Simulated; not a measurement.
The lawrencium ion Lr3+, 100 electrons, occupied as [Hg] 5f14 7s2 6p(up 2, down 2) (spins set by hand, not the high-spin state). Calculated with a radial shooting solver on a logarithmic mesh with Libxc functionals: scalar-relativistic Kohn-Sham, PBE, spin-polarised, spherical densities, finite nucleus; Fermi nuclear charge, rms radius 5.95 fm (estimated from 0.836 A^(1/3) + 0.57 fm).

X-ray form factor f0, the Fourier transform of the density (f0(0) = 100):

sin(theta)/lambda (1/angstrom),f0 (electrons)
0.05,98.995
0.1,96.250
0.15,92.378
0.2,87.969
0.25,83.400
0.3,78.864
0.4,70.285
0.5,62.777
0.6,56.511
0.8,47.091
1,40.420
1.25,34.199
1.5,29.201
2,21.373

Run time: the run behind this took 0.38 s on one thread (processor not recorded).
